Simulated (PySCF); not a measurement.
# Working with the constants of AtN⁻

MN15 constants of AtN⁻, ⁴Σ⁻ (quartet), unpaired electrons σ ↑, π ↑↑ (basis At aug-cc-pVDZ-PP with ECP60, N aug-cc-pVDZ; scalar-relativistic core potentials; PySCF 2.14; masses 209.9871 and 14.0031 u):

```
ωe   : 110.9 cm⁻¹
ωexe : 2.0 cm⁻¹
Be   : 0.13145 cm⁻¹
αe   : 0.00283 cm⁻¹
```

What force constant and bond length do these constants imply?

Reduced mass μred = 13.128 u; k = 5.8918×10⁻⁷·μred·ωe² (u, cm⁻¹, mdyn/Å) = 0.0951 mdyn/Å; Re = √(16.8576/(μred·Be)) (u, cm⁻¹, Å) = 3.126 Å.

Estimate the centrifugal constant D from the Kratzer relation and find the Dunham coefficient a1.

D = 4Be³/ωe² = 7.39e-07 cm⁻¹; a1 = −1 − αeωe/(6Be²) = -4.03.

These are scalar-relativistic numbers at best; spin–orbit coupling would shift them, the dissociation energy most. The state was picked by a PBE0 search and need not be the measured ground state.
